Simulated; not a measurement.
Two members of one family (Series TiMe3X), computed with an electronic-structure code in the gas phase; def2 core potentials for I, no spin–orbit coupling. The two geometries come from different levels. Binding counts from free atoms in the multiplicity of their measured ground term, without zero-point energy. A dash marks a value that wasn't run or was left out as unsound. The structures are stationary points that may keep the symmetry of their start. Remarks come from the PBE and PBE0 runs and from stability tests at other levels; not every state was tested. A HOMO above zero means that the electron is unbound at that level and held by the basis, or that self-interaction error raises the level; the energy of removing that electron tells which. HOMO above LUMO (over both spins in singlets and doublets, within one spin in higher multiplets; at PBE or PBE0), or a gap under 0.15 eV within one spin, warns that the state may not be the lowest or that an electron is smeared out.

First: TiIMe3 (singlet, charge 0, PBE-D4/def2-SVP geometry).

| atom | x (Å) | y (Å) | z (Å) |
| --- | --- | --- | --- |
| Ti1 | 0.433 | 0.342 | -0.021 |
| I2 | 2.468 | 1.948 | -0.115 |
| C3 | -1.150 | 1.066 | -1.108 |
| H4 | -1.439 | 2.074 | -0.738 |
| H5 | -2.007 | 0.367 | -0.990 |
| H6 | -0.872 | 1.134 | -2.182 |
| C7 | -0.221 | 0.068 | 1.906 |
| H8 | 0.592 | -0.368 | 2.527 |
| H9 | -1.089 | -0.628 | 1.886 |
| H10 | -0.536 | 1.041 | 2.341 |
| C11 | 0.898 | -1.509 | -0.776 |
| H12 | 1.694 | -1.981 | -0.160 |
| H13 | 1.249 | -1.417 | -1.826 |
| H14 | -0.020 | -2.138 | -0.744 |

```csv
level,HOMO (eV),LUMO (eV),gap (eV),vertical EA (eV),vertical triplet (eV),binding per atom (eV)
PBE-D4/def2-TZVPD,-6.52,-3.33,3.19,0.75,–,–
r2SCAN-D4/def2-TZVP,-6.79,-3.14,3.65,–,3.12,–
PBE0-D4/def2-TZVP,-7.62,-2.16,5.46,–,3.02,3.68
PBE0-D4/def2-TZVPD,-7.63,-2.17,5.46,1.13,–,3.69
HSE06-D4/def2-TZVP,-7.23,-2.54,4.69,–,–,3.69
```

Metal–donor distances: 1 × I 2.59 Å, 3 × C 2.05 Å. Remarks: HOMO above zero (-1 doublet), gap within one spin near zero at PBE or PBE0 (-1 doublet), gap within one spin near zero at PBE or PBE0 (triplet), HOMO above LUMO (triplet).

Second: TiHMe3 (singlet, charge 0, PBE0-D4/def2-SVP geometry).

| atom | x (Å) | y (Å) | z (Å) |
| --- | --- | --- | --- |
| Ti1 | 0.4004 | 0.1946 | -0.1856 |
| H2 | 1.8264 | 0.9106 | -0.8100 |
| C3 | -0.9248 | -0.0571 | -1.7162 |
| H4 | -0.4915 | 0.5177 | -2.5586 |
| H5 | -1.9241 | 0.3442 | -1.4814 |
| H6 | -1.0081 | -1.1176 | -2.0088 |
| C7 | -0.3737 | 1.4504 | 1.2270 |
| H8 | 0.4878 | 2.0062 | 1.6437 |
| H9 | -0.8841 | 0.9090 | 2.0417 |
| H10 | -1.0734 | 2.1669 | 0.7638 |
| C11 | 0.8972 | -1.5932 | 0.6635 |
| H12 | 0.9191 | -1.5143 | 1.7630 |
| H13 | 1.9209 | -1.8013 | 0.2957 |
| H14 | 0.2282 | -2.4161 | 0.3622 |

Problem. Estimate how these quantities change from the first to the second (second minus first).

Solution. 
```tsv
level	Δ HOMO (eV)	Δ LUMO (eV)	Δ gap (eV)	Δ vertical EA (eV)	Δ vertical triplet (eV)	Δ binding per atom (eV)
PBE-D4/def2-TZVPD	0.15	0.45	0.30	-0.65	–	–
r2SCAN-D4/def2-TZVP	0.16	0.55	0.39	–	0.24	–
PBE0-D4/def2-TZVP	-0.09	0.64	0.74	–	0.28	-0.06
PBE0-D4/def2-TZVPD	-0.09	0.63	0.73	-0.80	–	-0.06
HSE06-D4/def2-TZVP	-0.08	0.64	0.72	–	–	-0.06
```

Metal–donor distances: 1 × H 1.71 Å, 3 × C 2.04 Å. Remarks: HOMO above zero (-1 doublet), gap within one spin near zero at PBE or PBE0 (triplet).

Timing: 23 timed runs behind this (inputs of 14 atoms) needed 2.9 s to 2.8 min of wall time each (median 16 s), on 4 threads of Arm Neoverse V1 or Intel Xeon at 2.5 GHz. Among them: PBE-D4/def2-TZVPD single point (4 runs), 3.1 to 30 s each; PBE0-D4/def2-TZVP single point (6 runs), 2.9 s to 2.8 min each; PBE-D4/def2-SVP relaxation, 16 s; PBE0-D4/def2-TZVPD single point (4 runs), 4 s to 2.4 min each; r2SCAN-D4/def2-TZVP single point (5 runs), 5 to 65 s each; PBE0-D4/def2-SVP relaxation, 49 s. Launch command of the longest: `dft run in.yaml --threads 4 --pin off --events-out ev --progress --plain --max-ram 4787MiB`. Each time covers all that its run computed. The hosts were shared, so the times are rough. The program was a development build.
